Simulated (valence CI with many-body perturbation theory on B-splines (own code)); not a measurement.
Questions on At44+

Method: valence CI with perturbative core correlation (CI+MBPT): five valence electrons over a frozen Dirac-Fock core [Kr], radial functions for each j: 7 s, 7 p, 8 d, 6 f, 4 g, 1 h, with the one-electron correlation potential Σ1, the two-electron term Σ2, the three-electron term Σ3, Breit, model QED; selected CI, second order for the rest, scaled by the run's own slope (own B-spline code, finite nucleus).

No measured spectrum was set against this ion. As an estimate, large intervals hold to a few tenths of a per cent, small ones and those within an open d or f shell to about a per cent. The list stops below the first excitations out of the core.

Levels are named by their leading jj configuration (3d3/2^4 stands for four electrons in 3d with j = 3/2), which in mixed levels can hold well under half, so a name can repeat and another be missing.

Rates and lifetimes use the calculated energies. Strong lines usually hold to 10 to 20 %, long lifetimes can be off by a factor of two.

Q: What is the ground level?

A: (4d3/2^4 4d5/2) J=5/2, composition 26 % 4d⁵ ²D + 24 % 4d⁵ ⁴P + 18 % 4d⁵ ²F, g = 1.271.

Q: How well does LS coupling describe the low levels?

A: Among the lowest 20 levels the leading LS term, summed over configurations, holds 49 % on average. For single configurations the figures are 49 % in LS and 98 % in jj coupling. Terms mix most in the J = 5/2 level at 0.00 eV, where the leading one holds 26 %.

Q: What is the ionisation energy?

A: 2268 eV; NIST lists 2266 ± 4 eV (theoretical).

The calculation behind this took 8.6 min (wall time) on one thread of Intel Xeon at 2.3 GHz. The host was shared with other jobs, which can slow a run.
